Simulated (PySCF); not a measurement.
**Do core-level shifts follow atomic charges?**

C₅H₁₁O₂PS.
Atom-mapped SMILES: `[O:1]=[P:2]1([CH2:3][OH:4])[CH2:5][CH2:6][S:7][CH2:8][CH2:9]1`

Geometry (PBE0-D3(BJ)/def2-SVP, Å), atoms numbered from 1 in this order:
```xyz
20
C5H11O2PS angstrom
O      1.5861   -0.0464   -0.9983
P      0.5077    0.0080    0.0559
C      1.2329   -0.6331    1.6149
O      2.0774   -1.6786    1.2458
C     -0.1796    1.6714    0.3131
C     -0.8639    2.1420   -0.9691
S     -2.3420    1.1803   -1.4069
C     -1.5923   -0.4598   -1.6376
C     -0.9420   -1.0072   -0.3718
H      1.7615    0.2055    2.1158
H      0.4607   -1.0004    2.3104
H      2.4757   -1.4055    0.3995
H     -0.8852    1.6678    1.1602
H      0.6674    2.3330    0.5613
H     -0.1467    2.1184   -1.8055
H     -1.2183    3.1783   -0.8646
H     -2.4180   -1.1073   -1.9689
H     -0.8529   -0.4181   -2.4537
H     -0.5617   -2.0303   -0.5295
H     -1.6585   -1.0235    0.4653
```

Binding energies: PySCF 2.14.0, delta-SCF UKS SCAN, pcX-2 on the ionised atom, pcseg-1 elsewhere, spin-free X2C. Charges: PBE0/pcSseg-1 ground-state density, for the ionised atom.

| atom | environment | C 1s (eV) | Mulliken (e) | IAO (e) | Hirshfeld (e) | ESP (e) |
| --- | --- | --- | --- | --- | --- | --- |
| C5 | sp3 carbon bound to phosphorus | 291.06 | -0.422 | -0.517 | -0.117 | -0.234 |
| C6 | sp3 carbon bound to sulfur | 291.54 | -0.343 | -0.341 | -0.069 | -0.109 |
| C3 | carbinol carbon (C–OH) | 292.26 | -0.093 | -0.280 | -0.041 | +0.009 |

Problem. How well does each charge scheme correlate with the binding energies over these sites?

Solution. ESP: r = 0.99, slope 4.9 eV per e; Mulliken: r = 0.98, slope 3.5 eV per e; Hirshfeld: r = 0.97, slope 15.3 eV per e; IAO: r = 0.93, slope 4.5 eV per e. On 3 points no scheme stands out.

Problem. The point-charge model writes a binding energy as kq + V + constant, with V the potential of the other atoms' charges at the site. What does it give with the Hirshfeld charges?

Solution. V = Σ 14.40 eV Å × q/r over all other atoms: +2.33 eV at C5, +1.07 eV at C6, +0.97 eV at C3. Fitting binding energy − V to q gives k = 34.1 eV per e and leaves an rms residual of 0.06 eV, against 0.13 eV for the fit on q alone. The model has no term for differences in relaxation between sites.

Geometry: PBE0-D3(BJ)/def2-SVP, one conformer, isolated molecule.

Run times: of two timed runs behind this (inputs of 20 atoms), the shorter took 95 s of wall time and the longer 6.9 min, on one thread (processor not recorded). For example: PBE0/pcSseg-1 NMR shielding, 95 s.
